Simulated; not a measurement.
`N=CB[SiH3]` + H₂O → `OB[SiH3]` + `C=N` at 400 K and 1 bar (formal hydrolysis of a B–C bond).

Gas-phase electronic energies from the program, PBE0-D4/def2-TZVP geometries. CCSD(T)/CBS is the MP2 limit (def2-TZVPP, def2-QZVPP) plus CCSD(T) − MP2 in def2-TZVPP, frozen cores. This one scheme is used for every species. One conformer a species, not always the lowest.

```csv
species,CCSD(T)/CBS energy (Eh),H − E (kJ/mol),S (J/(mol·K))
`N=CB[SiH3]`,-410.16748,207.4,370.5
H₂O,-76.37941,69.8,198.6
`OB[SiH3]`,-392.07510,161.1,321.7
`C=N`,-94.52360,119.4,238.9
```

H − E and S are ideal-gas, rigid-rotor, harmonic terms from PBE0-D4/def2-TZVP, for one conformer and one mirror image of each species. 1 Eh = 2625.50 kJ/mol, R = 8.31446 J/(mol·K).

Problem. By hand: ΔE, ΔH, ΔS and ΔG.

Solution. ΔE = (-392.07510) + (-94.52360) − (-410.16748) − (-76.37941) = -0.05181 Eh = -136.0 kJ/mol. Δ(H − E) = 161.1 + 119.4 − 207.4 − 69.8 = 3.3, so ΔH = -132.7 kJ/mol. ΔS = 321.7 + 238.9 − 370.5 − 198.6 = -8.5 J/(mol·K). ΔG = -132.7 − 400 × (-8.5)/1000 = -129.3 kJ/mol.

Problem. By hand: the equilibrium constant, and the temperature at which ΔG would vanish if ΔH and ΔS stayed fixed.

Solution. log₁₀ K = −ΔG/(RT ln 10) = 16.9. ΔG = 0 at ΔH/ΔS = 15612 K, far beyond where these terms or the molecules hold.

The number of gas molecules stays the same, so ΔS is small and ΔH decides. A doubt of 5 kJ/mol in ΔE shifts log₁₀ K by 0.7 here. Other conformers and mirror images would add mixing entropy, several J/(mol·K) or more a flexible species. Modes under 60 cm⁻¹, often nearly free rotors, make the harmonic entropy too high. These are equilibria of isolated gas molecules and say nothing of rates. Largest T1 diagnostic: 0.014 (customary marks: 0.02 for closed shells, 0.045 for open ones).

Wall times of runs on species here (3 to 10 atoms): PBE0-D4/def2-TZVPP single point (4 runs), 0.2 to 5.5 s each; CCSD(T)/def2-QZVPP single point (2 runs), 1.4 to 21 s each; CCSD(T)/def2-TZVPP single point (4 runs), 0.3 s to 2.6 min each; PBE0-D4/def2-TZVP relaxation (4 runs), 0.8 s to 2.4 min each; MP2/def2-QZVPP single point (2 runs), 11 to 45 s each; PBE0-D4/def2-TZVP vibrational analysis (4 runs), 0.8 s to 4 min each. They ran on 2 threads of Arm Neoverse N1 or Arm Neoverse V1 (where recorded). Some hosts were shared, and the program was a development build.
